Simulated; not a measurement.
Nudged elastic band run: BClF$_{3}$H$_{3}$O

The input (input.yaml):

```yaml
crystal:
  periodic: [false, false, false]
  atoms:
    - { symbol: B, position_ang: [-0.888633, -0.210928, -0.589757] }
    - { symbol: Cl, position_ang: [0.199555, -1.759037, -0.314594] }
    - { symbol: F, position_ang: [-0.645785, 0.357455, -1.779789] }
    - { symbol: F, position_ang: [-2.168631, -0.440752, -0.240382] }
    - { symbol: H, position_ang: [0.642391, 0.836244, 0.556726] }
    - { symbol: O, position_ang: [-0.358291, 0.850473, 0.507892] }
    - { symbol: H, position_ang: [1.808191, -0.561245, 0.083396] }
    - { symbol: F, position_ang: [2.122106, 0.291667, 0.389372] }
    - { symbol: H, position_ang: [-0.710903, 0.636223, 1.387135] }
basis:
  gaussian: { orbitals: def2-SVP }
hamiltonian:
  xc: b3lyp
neb:
  order_check: false
  images: 7
  f_tol: 0.05
  max_iterations: 60
  final_atoms:
    - { symbol: B, position_ang: [-1.17677826, 0.26364197, -0.53401558] }
    - { symbol: Cl, position_ang: [0.85042153, -2.16093225, -0.09554423] }
    - { symbol: F, position_ang: [-0.70794959, 0.49496563, -1.73838545] }
    - { symbol: F, position_ang: [-2.29597886, -0.41666124, -0.37014211] }
    - { symbol: H, position_ang: [1.143825, 0.88035252, 0.44910696] }
    - { symbol: O, position_ang: [-0.53261213, 0.82174552, 0.5363832] }
    - { symbol: H, position_ang: [1.59568426, -1.09148648, 0.03654824] }
    - { symbol: F, position_ang: [2.04865308, 0.62519896, 0.32781563] }
    - { symbol: H, position_ang: [-0.92526502, 0.58327537, 1.38823234] }
  initial_path:
    images:
      - { positions_ang: [[-0.888633, -0.210928, -0.589757], [0.199555, -1.759037, -0.314594], [-0.645785, 0.357455, -1.779789], [-2.168631, -0.440752, -0.240382], [0.642391, 0.836244, 0.556726], [-0.358291, 0.850473, 0.507892], [1.808191, -0.561245, 0.083396], [2.122106, 0.291667, 0.389372], [-0.710903, 0.636223, 1.387135]] }
      - { positions_ang: [[-0.90672888, -0.19147704, -0.59913659], [0.23971143, -1.77592709, -0.31508629], [-0.66218284, 0.35350456, -1.79045057], [-2.16862287, -0.46261074, -0.25489794], [0.70564965, 0.84103028, 0.55651641], [-0.36122478, 0.88209064, 0.52583226], [1.76967301, -0.59806508, 0.07608254], [2.08921166, 0.31127334, 0.40459926], [-0.70548638, 0.64028113, 1.39653991]] }
      - { positions_ang: [[-0.92482476, -0.17202609, -0.60851618], [0.27986785, -1.79281719, -0.31557857], [-0.67858068, 0.34955413, -1.80111214], [-2.16861474, -0.48446948, -0.26941387], [0.76890831, 0.84581656, 0.55630681], [-0.36415855, 0.91370829, 0.54377253], [1.73115501, -0.63488516, 0.06876907], [2.05631732, 0.33087967, 0.41982653], [-0.70006976, 0.64433927, 1.40594482]] }
      - { positions_ang: [[-0.94292064, -0.15257513, -0.61789576], [0.32002428, -1.80970728, -0.31607086], [-0.69497852, 0.34560369, -1.8117737], [-2.16860661, -0.50632822, -0.28392981], [0.83216696, 0.85060284, 0.55609722], [-0.36709233, 0.94532593, 0.56171279], [1.69263702, -0.67170524, 0.06145561], [2.02342298, 0.35048601, 0.43505379], [-0.69465313, 0.6483974, 1.41534973]] }
      - { positions_ang: [[-0.96101652, -0.13312417, -0.62727535], [0.36018071, -1.82659737, -0.31656315], [-0.71137636, 0.34165326, -1.82243527], [-2.16859848, -0.52818696, -0.29844575], [0.89542561, 0.85538912, 0.55588762], [-0.37002611, 0.97694358, 0.57965306], [1.65411903, -0.70852532, 0.05414215], [1.99052864, 0.37009234, 0.45028106], [-0.68923651, 0.65245553, 1.42475464]] }
      - { positions_ang: [[-1.01495695, -0.03393264, -0.60396041], [0.48274091, -1.91018109, -0.26130842], [-0.71051967, 0.37998135, -1.80142282], [-2.20044357, -0.50030553, -0.31636984], [0.95752546, 0.86162997, 0.52919246], [-0.41067262, 0.93814406, 0.56883559], [1.63951033, -0.80426561, 0.04974367], [2.00505975, 0.433869, 0.4196647], [-0.74824364, 0.63516049, 1.41562406]] }
      - { positions_ang: [[-1.06889739, 0.0652589, -0.58064547], [0.60530112, -1.99376481, -0.20605369], [-0.70966298, 0.41830945, -1.78041036], [-2.23228867, -0.4724241, -0.33429393], [1.0196253, 0.86787082, 0.50249729], [-0.45131912, 0.89934455, 0.55801813], [1.62490164, -0.9000059, 0.04534519], [2.01959086, 0.49764565, 0.38904834], [-0.80725076, 0.61786545, 1.40649349]] }
      - { positions_ang: [[-1.12283782, 0.16445043, -0.55733052], [0.72786132, -2.07734853, -0.15079896], [-0.70880628, 0.45663754, -1.75939791], [-2.26413377, -0.44454267, -0.35221802], [1.08172515, 0.87411167, 0.47580213], [-0.49196563, 0.86054503, 0.54720066], [1.61029295, -0.99574619, 0.04094671], [2.03412197, 0.56142231, 0.35843198], [-0.86625789, 0.60057041, 1.39736292]] }
      - { positions_ang: [[-1.17677826, 0.26364197, -0.53401558], [0.85042153, -2.16093225, -0.09554423], [-0.70794959, 0.49496563, -1.73838545], [-2.29597886, -0.41666124, -0.37014211], [1.143825, 0.88035252, 0.44910696], [-0.53261213, 0.82174552, 0.5363832], [1.59568426, -1.09148648, 0.03654824], [2.04865308, 0.62519896, 0.32781563], [-0.92526502, 0.58327537, 1.38823234]] }
```

Command:

```bash
$ dft run input.yaml --threads 2 --pin off --max-ram 3072MiB --backend cpu --events-out ev --progress --plain --runs-dir out
```

Output, in part (warnings, iteration lines, the closing report on the highest movable image, with atoms numbered from 0):

```
NEB end point (image 0): max|allowed force component| = 1.331e-2 eV/Å (the criterion of neb.relax_end_points is 1.000e-2)
NEB end point (image 8): max|allowed force component| = 2.516e-2 eV/Å (the criterion of neb.relax_end_points is 1.000e-2)
NEB iter   1: max|band force component| = 2.659e0 eV/Å  barrier→ = 1.1315 eV  barrier← = 1.2515 eV  Δτ_max = 0.2000 Å  (241 SCF iters)
NEB iter   2: max|band force component| = 2.170e0 eV/Å  barrier→ = 0.7496 eV  barrier← = 0.8696 eV  Δτ_max = 0.2000 Å  (216 SCF iters)
NEB iter   3: max|band force component| = 4.244e0 eV/Å  barrier→ = 0.7822 eV  barrier← = 0.9022 eV  Δτ_max = 0.1008 Å  (219 SCF iters)
NEB iter   4: max|band force component| = 1.114e0 eV/Å  barrier→ = 0.5455 eV  barrier← = 0.6654 eV  Δτ_max = 0.0916 Å  (207 SCF iters)
NEB iter   5: max|band force component| = 1.234e0 eV/Å  barrier→ = 0.5344 eV  barrier← = 0.6543 eV  Δτ_max = 0.0457 Å  (207 SCF iters)
NEB iter   6: max|band force component| = 1.060e0 eV/Å  barrier→ = 0.4770 eV  barrier← = 0.5970 eV  Δτ_max = 0.0459 Å  (209 SCF iters)
NEB iter   7: max|band force component| = 6.682e-1 eV/Å  barrier→ = 0.3849 eV  barrier← = 0.5048 eV  Δτ_max = 0.0919 Å  (211 SCF iters)
NEB iter   8: max|band force component| = 4.554e-1 eV/Å  barrier→ = 0.3684 eV  barrier← = 0.4884 eV  CI = image 2  Δτ_max = 0.0922 Å  (210 SCF iters)
NEB iter   9: max|band force component| = 7.496e-1 eV/Å  barrier→ = 0.4232 eV  barrier← = 0.5431 eV  CI = image 2  Δτ_max = 0.0456 Å  (208 SCF iters)
NEB iter  10: max|band force component| = 3.021e-1 eV/Å  barrier→ = 0.3901 eV  barrier← = 0.5101 eV  CI = image 2  Δτ_max = 0.0514 Å  (208 SCF iters)
NEB iter  11: max|band force component| = 2.019e-1 eV/Å  barrier→ = 0.3871 eV  barrier← = 0.5070 eV  CI = image 2  Δτ_max = 0.0096 Å  (215 SCF iters)
NEB iter  12: max|band force component| = 1.186e-1 eV/Å  barrier→ = 0.3854 eV  barrier← = 0.5053 eV  CI = image 2  Δτ_max = 0.0123 Å  (205 SCF iters)
NEB iter  13: max|band force component| = 4.153e-2 eV/Å  barrier→ = 0.3840 eV  barrier← = 0.5040 eV  CI = image 2  Δτ_max = 0.0000 Å  (380 SCF iters)
Total energy: -23438.44569093 eV, -861.3469919925 hartree
Atom 0 at    -0.903913    -0.041629    -0.535326 Å, force     0.027506    -0.011819    -0.026714 eV/Å
Atom 1 at     0.458431    -1.758461    -0.315911 Å, force    -0.005005     0.021157    -0.012196 eV/Å
Atom 2 at    -0.655105     0.376549    -1.773308 Å, force    -0.026970    -0.017087     0.015949 eV/Å
Atom 3 at    -2.104910    -0.530014    -0.217370 Å, force     0.009528     0.007766     0.001058 eV/Å
Atom 4 at     0.874065     0.752549     0.515402 Å, force    -0.006049     0.001582    -0.011176 eV/Å
Atom 5 at    -0.346730     0.855770     0.481802 Å, force     0.015750     0.000399     0.028392 eV/Å
Atom 6 at     1.498125    -0.706260     0.070145 Å, force    -0.001218     0.019036     0.014943 eV/Å
Atom 7 at     1.923365     0.350891     0.422059 Å, force     0.009785    -0.026739    -0.002512 eV/Å
Atom 8 at    -0.743328     0.700707     1.352506 Å, force    -0.023327     0.005705    -0.007743 eV/Å
Dipole moment:     0.029910     0.246223     0.608583 e Å
```

The run converged. A vibrational analysis at the climbing image gives one clearly imaginary mode, 1010i cm⁻¹: a first-order saddle point. The orbitals stay closed-shell, which can raise the energy where a bond breaks towards radicals; this wasn't checked here.

Final band (atoms are numbered from 1 in the order of the input):

```tsv
image	path coordinate (Å)	energy (kcal/mol)	B1–Cl2 (Å)	H5–O6 (Å)	H7–F8 (Å)
0	0.00	0.0	1.91	1.00	0.96
1	0.31	2.5	2.00	1.05	1.01
2	0.63	8.9	2.20	1.23	1.19
3	0.83	6.2	2.35	1.36	1.36
4	1.02	2.0	2.53	1.48	1.52
5	1.22	-0.8	2.72	1.57	1.64
6	1.42	-2.2	2.91	1.64	1.74
7	1.62	-2.7	3.08	1.67	1.79
8	1.82	-2.8	3.19	1.68	1.80
```

The run took 4.3 min on 2 threads of Intel(R) Xeon(R) Platinum 8488C (Sapphire Rapids), on a shared host, peak memory 0.25 GiB.
